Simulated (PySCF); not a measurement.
Gas-phase reaction: Sn(CH3)4 = SnH4 + C4H8 (1-butene)

Method: PySCF energies plus ideal-gas RRHO corrections (1 bar). S°(298 K) at PBE0/def2-TZVP differs from the NASA 1993 table for C4H8 (1-butene) (-15 J/mol/K); whether the harmonic model or the table's entry is off was not settled. † marks an energy on the PBE0/def2-TZVP geometry and frequencies; other levels use their own. MP2 and CCSD(T) freeze the core. All species are closed-shell singlets. Sn: scalar-relativistic def2 core potential, no spin-orbit coupling. MP2 isn't extrapolated to the basis-set limit; its ΔH°(298 K) is 146.6 kJ in def2-SVP and 201.8 kJ in def2-TZVPP. CCSD(T) isn't extrapolated to the basis-set limit. The harmonic model lacks anharmonicity and excited electronic states, which grow with temperature; levels with a mode under 35 cm⁻¹ are left out. Internal rotation in Sn(CH3)4, C4H8 (1-butene) is treated as a harmonic vibration of one conformer, which makes the entropy rough.

```
level               ΔE electronic, kJ  ΔH°(298 K), kJ  ΔS°(298 K), J/K  ΔG°(1400 K), kJ
------------------  -----------------  --------------  ---------------  ---------------
BLYP/def2-TZVP†                   162             134              110               -1
CCSD(T)/def2-SVP†                 149             122              110              -13
HF/def2-TZVP†                     145             117              110              -18
MP2/def2-TZVPP†                   229             202              110               67
PBE0/def2-SVP†                    169             141              110                6
PBE0/def2-TZVP                    192             164              110               29
r2SCAN/def2-TZVP†                 195             168              110               33
LDA/def2-TZVP†                    190             163              110               28
ωB97M-V/def2-TZVP†                192             165              110               30
ωB97X-V/def2-TZVP†                194             167              110               32
```
ΔH° is lowest at HF/def2-TZVP† and highest at MP2/def2-TZVPP†. No reference value is set beside these.
